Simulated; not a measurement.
One change: `C#C[BH][ZnH]` becomes `C#CBO`.

PBE0-D4/def2-TZVP geometries, multiplicity 1. Each molecule was computed in one conformer, which needn't be the lowest.

Scalar relativity is left out up to krypton.

| property | `C#C[BH][ZnH]` |
| --- | --- |
| size of the dipole moment (ωB97M-V/def2-TZVPP) / D | 1.00 |
| LUMO energy (ωB97M-V/def2-TZVPP) / eV | -0.77 |
| HOMO–LUMO gap (PBE0/def2-TZVPP) / eV | 4.07 |
| HOMO–LUMO gap (ωB97M-V/def2-TZVPP) / eV | 8.08 |
| size of the dipole moment (B3LYP/def2-TZVPP) / D | 1.08 |
| HOMO energy (B3LYP/def2-TZVPP) / eV | -6.60 |

(1) What does the change do to each property? (Estimate.)

Answers

(1) The program gave:
```csv
property,`C#CBO`,shift
size of the dipole moment (ωB97M-V/def2-TZVPP) / D,1.99,0.99
LUMO energy (ωB97M-V/def2-TZVPP) / eV,0.76,1.53
HOMO–LUMO gap (PBE0/def2-TZVPP) / eV,7.06,2.99
HOMO–LUMO gap (ωB97M-V/def2-TZVPP) / eV,11.41,3.33
size of the dipole moment (B3LYP/def2-TZVPP) / D,1.99,0.91
HOMO energy (B3LYP/def2-TZVPP) / eV,-8.13,-1.53
```

With PBE0 the HOMO falls by 1.60 eV and the LUMO rises by 1.39 eV, so the gap widens by about 2.99 eV. PBE moves the HOMO by -1.38 eV and ωB97M-V by -1.80 eV. Dipoles are sizes alone; their direction can turn.

B3LYP here is the variant with VWN-RPA as its local correlation; programs differ in this.

Positive LUMOs are unbound, so they and the gaps depend on the basis.

Wall times of runs on species here (7 atoms): PBE0-D4/def2-TZVPP single point (2 runs), 1.7 to 3.2 s each; B97M-V/def2-TZVPP single point (2 runs), 6.5 to 9.5 s each; wB97M-V/def2-TZVPP single point (2 runs), 7 to 12 s each; PBE0-D4/def2-TZVP relaxation (2 runs), 14 to 38 s each; PBE0-D4/def2-TZVP vibrational analysis (2 runs), 57 s to 1.8 min each. They ran on 2 threads of Arm Neoverse V2. The hosts were shared, and the program was a development build.
